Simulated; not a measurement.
A structure relaxed at PBE-D4/def2-SVP, charge 0, singlet:

Cartesian coordinates in Å:
```
Cu -0.7437 -1.4984 -0.5668
O -1.4793 0.3020 -0.2304
C -0.7560 1.2564 0.1894
C -1.5345 2.5787 0.3743
F -2.5874 2.3890 1.1958
F -2.0067 3.0049 -0.8173
F -0.7746 3.5683 0.8957
C 0.6237 1.2482 0.4831
C 1.4434 0.1117 0.3209
C 2.9504 0.2483 0.6358
F 3.3368 -0.7118 1.5000
F 3.2680 1.4466 1.1764
F 3.6706 0.1033 -0.4984
O 1.1146 -1.0484 -0.0746
H 1.0835 2.1738 0.8454
P -1.6618 -3.3270 -1.2112
H -2.7426 -3.3238 -2.1539
H -2.2993 -4.1495 -0.2265
H -0.9050 -4.3724 -1.8376
```

(1) Give its formula, name or SMILES.

(2) Summarise the bond lengths by kind (pairs closer than 1.2 times the sum of covalent radii, bridged metal pairs left out).

Answers

(1) Cu(hfac)(PH3) (C5H4CuF6O2P).

(2) 6 × C–F 1.35 Å; 4 × C–C 1.41 to 1.55 Å; 2 × Cu–O 1.97 Å; 2 × C–O 1.27 Å; 1 × Cu–P 2.15 Å; 3 × H–P 1.43 Å; 1 × C–H 1.10 Å. The metal has 3 neighbours: O 1.97 Å, O 1.97 Å, P 2.15 Å.

The relaxation made no stability test and no search for a lower SCF solution.

The PBE-D4/def2-SVP relaxation behind this (19 atoms in its input) took 98 s of wall time on one NVIDIA H100 GPU, with 2 threads of AMD EPYC 7R13. The host and GPU were shared, so the time is rough. The program was a development build.
